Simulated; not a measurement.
A set of 12 reactions (ligand exchange), with CCSD(T)/CBS values in kJ/mol:

```
                                                                  reaction     ΔE
               `[OH][SnH2][NH][SiH3]` + HBr → `[OH][SnH2][Br]` + `N[SiH3]`  -91.8
                           `N[SiH2][SiH2]F` + H₂S → `F[SiH2][SiH2]S` + NH₃  -19.0
                    `O[SiH2]C[SiH](O)Cl` + H–F → `O[SiH2]C[SiH](O)F` + HCl  -42.8
                           `C[O][SnH2][OH]` + HBr → `C[O][SnH2][Br]` + H₂O  -94.8
`[GeH3][CH]1[SiH2][SiH2]1` + `CC=N` → `C/C=[N]\[GeH3]` + `C1[SiH2][SiH2]1`   20.6
                             `[NH2][Mg][SH]` + HBr → `[NH2][Mg][Br]` + H₂S  -76.8
                              `S[SiH2]BCl` + H₂Se → `S[SiH2][SeH]` + `BCl`  -81.6
                          `[OH][AlH][OH]` + `OCF` → `[OH][AlH][O]CF` + H₂O   -6.0
 `[BH2][SnH2][SiH2][SiH3]` + `[SiH3]S` → `BS[SiH3]` + `[SiH3][SiH2][SnH3]`  -98.2
                                `CC(C)OB(F)S` + HCl → `CC(C)OB(S)Cl` + H–F   46.1
                             `COB(F)O[SiH3]` + H–F → `COB(F)F` + `O[SiH3]`   -6.3
                     `N[SiH2]P` + `N[SiH](F)S` → `N[SiH2]S[SiH](N)F` + PH₃  -59.1
```

Gas-phase electronic energies from the program, PBE0-D4/def2-TZVP geometries. CCSD(T)/CBS is the MP2 limit (def2-TZVPP, def2-QZVPP) plus CCSD(T) − MP2 in def2-TZVPP, frozen cores. This one scheme is used for every species. Functionals use def2-TZVPP. B3LYP here is the variant with VWN-RPA as its local correlation; programs differ in this. def2 core potentials past Kr. For Br, Ge, Mg, Se, Sn outer-core shells are correlated without core-valence functions, which leaves a few kJ/mol of doubt a bond. Scalar relativity is left out up to krypton. Each species was taken in one conformer, which may not be the lowest.

Give the mean, mean absolute and largest difference (level minus CCSD(T)/CBS, kJ/mol) for: r2SCAN-D4, B3LYP-D4, ωB97M-V, B2PLYP, PBE, r2SCAN, PBE0, HF/def2-TZVPP, SCS-MP2/def2-TZVPP, CCSD/def2-TZVPP, CCSD(T)/def2-TZVPP, MP2/def2-QZVPP, SCS-MP2/def2-QZVPP, HF/CBS(def2). (Best estimate.)

Computed: 
```csv
level,mean,mean absolute,largest
r2SCAN-D4,-2.1,4.8,-9.0
B3LYP-D4,-1.0,4.0,-9.2
ωB97M-V,-1.1,3.6,7.5
B2PLYP,-0.8,5.4,9.9
PBE,0.0,7.0,-11.5
r2SCAN,-2.1,5.4,-9.8
PBE0,-1.0,5.0,-11.5
HF/def2-TZVPP,-3.1,11.1,28.6
SCS-MP2/def2-TZVPP,-0.1,3.8,7.6
CCSD/def2-TZVPP,1.5,3.9,10.2
CCSD(T)/def2-TZVPP,1.4,3.5,7.6
MP2/def2-QZVPP,-1.7,2.9,-8.6
SCS-MP2/def2-QZVPP,-0.8,2.5,-6.1
HF/CBS(def2),-2.9,11.4,29.3
```

The largest T1 diagnostic in the set is 0.014, for `BS[SiH3]` (customary mark 0.02).

CCSD(T)/CBS is a level of theory with its own doubt, and the functionals carry their triple-zeta basis error, so these figures describe this set and don't rank the functionals.

Wall times of runs on species here (2 to 15 atoms): PBE0-D4/def2-TZVPP single point (41 runs), 0.15 to 8 s each on 2 to 4 threads, plus one NVIDIA H100 GPU for 5 of the runs; r2SCAN-D4/def2-TZVPP single point (41 runs), 0.45 to 7.5 s each on 2 to 4 threads, plus one NVIDIA H100 GPU for 5 of the runs; wB97M-V/def2-TZVPP single point (41 runs), 0.55 to 18 s each on 2 to 4 threads, plus one NVIDIA H100 GPU for 5 of the runs; CCSD(T)/def2-QZVPP single point (11 runs), 0.75 to 49 s each on 2 to 4 threads; MP2/def2-QZVPP single point (30 runs), 3.4 to 29 s each on 2 to 4 threads, plus one NVIDIA H100 GPU for 6 of the runs; PBE0-D4/def2-TZVP vibrational analysis (32 runs), 0.8 s to 3.4 min each on 2 to 4 threads. They ran on various AMD EPYC, Arm Neoverse and Intel Xeon processors (where recorded). Some hosts and some GPUs were shared with other jobs. The program was a development build.
